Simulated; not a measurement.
Results of a calculation; reference values are marked as such.
All-electron atom: Ac22+ in [Kr] 4d10 4f14 5s2 5p5 (the NIST ground configuration). Code: a radial shooting solver on a logarithmic mesh with Libxc functionals. Model: scalar-relativistic Kohn-Sham, exchange-only LDA, spin-polarised, spherical densities, point nucleus; open shells are filled with parallel spins first (spin-orbit coupling, left out, can overturn this in heavy ions).

Unscreened Slater integrals over Kohn-Sham orbitals (eV). They are taken over the spin-up orbitals.

F0(5p,5p): 33.123
F2(5p,5p): 17.936
F0(5p,5s): 34.488
G1(5p,5s): 23.134
F0(5p,4f): 40.401
F2(5p,4f): 13.278
G2(5p,4f): 4.2333
G4(5p,4f): 3.9069
F0(5s,5s): 36.136
F0(5s,4f): 43.313
G3(5s,4f): 5.2106
F0(4f,4f): 66.739
F2(4f,4f): 34.414
F4(4f,4f): 22.217
F6(4f,4f): 16.176

Derived for the open shells (J is the average intra-shell exchange parameter used in DFT+U). 5p: J = F2/5 = 3.587 eV.

The run behind this needed 0.29 s of wall time on one thread (processor not recorded).
